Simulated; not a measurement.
Values are calculated unless marked as measured or tabulated.
All-electron atom: Md+ in [Rn] 5f13 7s1.

Level of theory: scalar-relativistic Kohn-Sham, r2SCAN, spin-unpolarised, spherical densities, finite nucleus; meta-GGA in the generalised Kohn-Sham scheme; Fermi nuclear charge, rms radius 5.89 fm (estimated from 0.836 A^(1/3) + 0.57 fm) (a radial shooting solver on a logarithmic mesh with Libxc functionals).

Energy parts (eV):
part                       energy
total                  -969064.21
kinetic                1190759.26
electron-nucleus      -2499962.97
Hartree                 355401.04
exchange-correlation    -15261.54

Orbitals (lengths in bohr, moments of r in powers of bohr):
orbital  occ.  eigenvalue (eV)      <r^2>
1s          2        -146371.0  0.0001988
2s          2        -28445.52   0.002930
2p          6        -22753.98   0.002775
3s          2        -7409.794    0.01881
3p          6        -5858.570    0.02104
3d         10        -4699.686    0.01771
4s          2        -1998.358    0.08510
4p          6        -1492.433     0.1021
4d         10        -1048.519     0.1104
4f         14        -603.1779     0.1041
5s          2        -465.9147     0.3479
5p          6        -304.2799     0.4498
5d         10        -151.3237     0.6053
6s          2         -70.0903      1.705
6p          6         -33.1132      2.813
5f         13         -12.4668      1.453
7s          1          -9.4599      13.91

The highest occupied level is 7s at -9.460 eV. The density falls to 0.001 e/bohr^3 at r = 4.35 bohr. For comparison, the ionisation energy in NIST's Atomic Spectra Database is 12.4 eV (semi-empirical). In exact Kohn-Sham theory the highest level is minus the ionisation energy, but local and semilocal functionals leave it too shallow, through self-interaction and a potential that decays too fast; potentials with the right tail come closer.

Beside tabulated values, note that spin-unpolarised runs miss the spin-polarisation part of the exchange energy of open shells, and scalar-relativistic runs lack spin-orbit coupling.

Cost: the run behind this took 0.22 s (wall time) on one thread (processor not recorded).
